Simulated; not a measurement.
Bi IV, 80 electrons, occupied as [Hg]. Calculated with a radial shooting solver on a logarithmic mesh with Libxc functionals: Dirac Kohn-Sham, exchange-only LDA, spin-unpolarised, spherical densities, point nucleus.

Unscreened Slater integrals over Kohn-Sham orbitals (hartree). Large and small components are both included. Empty in this configuration: 6p1/2.

| integral | value |
|---|---|
| F0(6s1/2,6s1/2) | 0.44499 |
| F0(6s1/2,5d5/2) | 0.52110 |
| G2(6s1/2,5d5/2) | 0.11501 |
| F0(6s1/2,5d3/2) | 0.52456 |
| G2(6s1/2,5d3/2) | 0.10503 |
| F0(6s1/2,5p3/2) | 0.54271 |
| G1(6s1/2,5p3/2) | 0.048579 |
| F0(6s1/2,6p1/2) | 0.41209 |
| G1(6s1/2,6p1/2) | 0.27905 |
| F0(5d5/2,5d5/2) | 0.72709 |
| F2(5d5/2,5d5/2) | 0.38082 |
| F4(5d5/2,5d5/2) | 0.25477 |
| F0(5d5/2,5d3/2) | 0.73904 |
| F2(5d5/2,5d3/2) | 0.38677 |
| G2(5d5/2,5d3/2) | 0.38607 |
| G4(5d5/2,5d3/2) | 0.25844 |
| F0(5d5/2,5p3/2) | 0.80604 |
| F2(5d5/2,5p3/2) | 0.41073 |
| G1(5d5/2,5p3/2) | 0.50631 |
| G3(5d5/2,5p3/2) | 0.31531 |
| F0(5d5/2,6p1/2) | 0.46523 |
| G3(5d5/2,6p1/2) | 0.066146 |
| F0(5d3/2,5d3/2) | 0.75173 |
| F2(5d3/2,5d3/2) | 0.39383 |
| F0(5d3/2,5p3/2) | 0.82316 |
| F2(5d3/2,5p3/2) | 0.42442 |
| G1(5d3/2,5p3/2) | 0.53067 |
| G3(5d3/2,5p3/2) | 0.33065 |
| F0(5d3/2,6p1/2) | 0.46764 |
| G1(5d3/2,6p1/2) | 0.072971 |
| F0(5p3/2,5p3/2) | 0.92238 |
| F2(5p3/2,5p3/2) | 0.49680 |
| F0(5p3/2,6p1/2) | 0.48033 |
| G2(5p3/2,6p1/2) | 0.031368 |
| F0(6p1/2,6p1/2) | 0.38693 |

Timing: the run behind this took 0.24 s on one thread (processor not recorded).
